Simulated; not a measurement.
The plutonium ion Pu1.5+, configuration [Rn] 5f(up 3, down 3) 7s(up 0.25, down 0.25) (fractional occupations, a model configuration). Method: scalar-relativistic Kohn-Sham, SCAN, spin-polarised, spherical densities, finite nucleus; meta-GGA in the generalised Kohn-Sham scheme; Fermi nuclear charge, rms radius 5.8948 fm; computed with a radial shooting solver on a logarithmic mesh with Libxc functionals.

Unscreened Slater integrals over Kohn-Sham orbitals (hartree). They are taken over the spin-up orbitals.

F0(5f,5f): 0.66016
F2(5f,5f): 0.31881
F4(5f,5f): 0.20503
F6(5f,5f): 0.14940
F0(5f,7s): 0.31330
G3(5f,7s): 0.024806
F0(5f,6p): 0.55680
F2(5f,6p): 0.25335
G2(5f,6p): 0.18268
G4(5f,6p): 0.13149
F0(5f,6s): 0.63984
G3(5f,6s): 0.20979
F0(7s,7s): 0.25013
F0(7s,6p): 0.30472
G1(7s,6p): 0.033675
F0(7s,6s): 0.31298
G0(7s,6s): 0.013879
F0(6p,6p): 0.50756
F2(6p,6p): 0.27685
F0(6p,6s): 0.55730
G1(6p,6s): 0.34438
F0(6s,6s): 0.63273

Derived for the open shells (J is the average intra-shell exchange parameter used in DFT+U). 5f: F4/F2 = 0.643, F6/F2 = 0.469, J = (286 F2 + 195 F4 + 250 F6)/6435 = 0.02619 hartree.

Cost: the run behind this took 0.46 s of wall time on one thread (processor not recorded).
